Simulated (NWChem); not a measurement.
# AlNH₅Cl; SMILES of its parts N.[AlH2][Cl]

```xyz
8

Al    -0.8188    -0.3906     0.0000
H     -1.5242    -0.7303     1.3903
H     -1.5242    -0.7303    -1.3903
Cl     0.4237     1.3713     0.0000
N      0.7142    -1.7622     0.0000
H      1.3085    -1.6328    -0.8213
H      0.3924    -2.7319     0.0000
H      1.3085    -1.6328     0.8213
```
Atoms are numbered in this order, from 1.

Level: PBE0/def2-SVP (NWChem), optimised geometry, unscaled harmonic frequencies. 

Question: List the harmonic frequencies with IR intensities, and the thermochemistry.

Answer: 
```tsv
frequency (cm⁻¹)	IR intensity (km/mol)
36	0.0
138	9.5
379	5.5
433	7.6
480	34.4
523	41.8
604	66.3
728	89.7
741	272.0
800	384.6
1243	173.0
1613	27.4
1623	23.8
1905	323.5
1910	134.2
3487	22.9
3612	63.0
3615	54.9
```

```
Item                                                                               Result
-----------------------------------------------------------------------  ----------------
zero-point energy                                                           34.1 kcal/mol
thermal correction to the enthalpy at 298.15 K (with zero-point energy)     38.4 kcal/mol
heat capacity Cv                                                         18.8 cal/(mol K)
entropy at 298.15 K and 1 atm (symmetry number 1)                        77.1 cal/(mol K)
dipole moment                                                                      6.13 D
```

Rigid rotor and harmonic oscillator; modes under 100 cm⁻¹ make the entropy uncertain.
